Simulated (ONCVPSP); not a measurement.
## Debugging a pseudopotential input (Np (Z = 93), ONCVPSP 4.0.1)

Command:

```bash
oncvpsp.x < Np.dat > Np.out
```

Input:

```
# ATOM AND REFERENCE CONFIGURATION
# atsym  z   nc   nv     iexc    psfile
  Np 93.00   13    5        4      upf
#
#   n    l    f
    1    0    2.00
    2    0    2.00
    2    1    6.00
    3    0    2.00
    3    1    6.00
    3    2   10.00
    4    0    2.00
    4    1    6.00
    4    2   10.00
    4    3   14.00
    5    0    2.00
    5    1    6.00
    5    2   10.00
    5    3    4.00
    6    0    2.00
    6    1    6.00
    6    2    1.00
    7    0    2.00
#
# PSEUDOPOTENTIAL AND OPTIMIZATION
# lmax
    3
#
#   l,   rc,      ep,       ncon, nbas, qcut
    0    2.45    0.00    4    8    5.90
    1    2.15    0.00    4    8    5.10
    2    3.40    0.00    7    9    4.00
    3    1.70    0.00    4    9   10.10
#
# LOCAL POTENTIAL
# lloc, lpopt,  rc(5),   dvloc0
    3    5    1.70    0.00
#
# VANDERBILT-KLEINMAN-BYLANDER PROJECTORs
# l, nproj, debl
    0    2    2.90
    1    2    3.50
    2    2    3.80
    3    0    0.90
#
# MODEL CORE CHARGE
# icmod, fcfact, rcfact
    3    4.75    1.25
#
# LOG DERIVATIVE ANALYSIS
# epsh1, epsh2, depsh
   -3.00    5.00    0.02
#
# OUTPUT GRID
# rlmax, drl
    6.00    0.01
#
# TEST CONFIGURATIONS
# ncnf
    4
# nvcnf
#   n    l    f
    5
    5    3    4.00
    6    0    2.00
    6    1    6.00
    6    2    1.00
    7    0    1.00
#
    5
    5    3    4.00
    6    0    2.00
    6    1    6.00
    6    2    1.00
    7    0    0.00
#
    5
    5    3    4.00
    6    0    2.00
    6    1    6.00
    6    2    0.00
    7    0    0.00
#
    6
    5    3    4.00
    6    0    2.00
    6    1    6.00
    6    2    1.00
    7    0    0.00
    7    1    1.00
#
```

This is an input that runs to its end, with one change: ncon of l = 2 set to 7. The unchanged file is no sound one. Note: ghosts flagged at negative energy: s at -144.8 eV; GHOST(+) flagged for p at 47.8 eV, d at 114.6 eV. A true bound ghost makes a file unfit for plane-wave use.

Task: How does the run end?

Result: The program refuses the input: "test_data: must have 3 <= ncon <= 5, l= 2".

```
ONCVPSP  (Optimized Norm-Conservinng Vanderbilt PSeudopotential)
scalar-relativistic version 4.0.1

test_data: must have 3 <= ncon <= 5, l=   2
test_data: must have ncon+3 <= nbas <= ncon+5, l=   2
 for nproj=2
ERROR: test_data found   2 ERROR; stopping
```
